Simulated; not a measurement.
Reactions of F₃HOSi (`O[Si](F)(F)F`).

Computed with an electronic-structure code on PBE0-D4/def2-TZVP structures; ΔE is electronic, products minus reactants. CCSD(T)/CBS adds triple-zeta CCSD(T) − MP2 to the extrapolated MP2 energy (def2 sets, frozen cores). This one scheme is used for every species. Open shells (•) are unrestricted, without spin–orbit coupling. For Br outer-core shells are correlated without core-valence functions, which leaves a few kJ/mol of doubt a bond. Scalar relativity is left out up to krypton. One conformer a species, not always the lowest.

Q: Order these by ΔE at CCSD(T)/CBS, lowest first. (Estimate.)
A. `O[Si](F)(F)F` → `[OH]`• + `F[Si](F)F`•
B. `O[Si](F)(F)F` + `CO[CH2][AlH][SiH3]` → `O[Si](F)(F)[SiH3]` + `CO[CH2][AlH][F]`
C. `O[Si](F)(F)F` + HBr → `F[Si](F)(F)Br` + H₂O
D. `O[Si](F)(F)F` → F₂ + `O[Si]F`
E. `O[Si](F)(F)F` + `N=C=O` → `O=C=N[Si](F)(F)F` + H₂O
F. `O[Si](F)(F)F` + NH₃ → `N[Si](O)(F)F` + H–F
G. `O[Si](F)(F)F` + `CC(Br)Br` → `C[Si](O)(F)F` + `FC(Br)Br`
H. `O[Si](F)(F)F` + H₂O → `O[Si](O)(F)F` + H–F

A: B (-6.4 kcal/mol), E (+3.3 kcal/mol), C (+6.7 kcal/mol), H (+8.8 kcal/mol), F (+18.1 kcal/mol), G (+48.1 kcal/mol), A (+144.5 kcal/mol), D (+238.5 kcal/mol).

Largest T1 diagnostic: 0.018, for `N=C=O`.

Wall times of runs on species here: PBE0-D4/def2-TZVP vibrational analysis (18 runs), 0.8 s to 2.6 min each. They ran on 2 to 4 threads of various AMD EPYC and Arm Neoverse processors (where recorded), plus one NVIDIA H100 GPU for one of the runs. Some shared hosts and GPUs; development build.
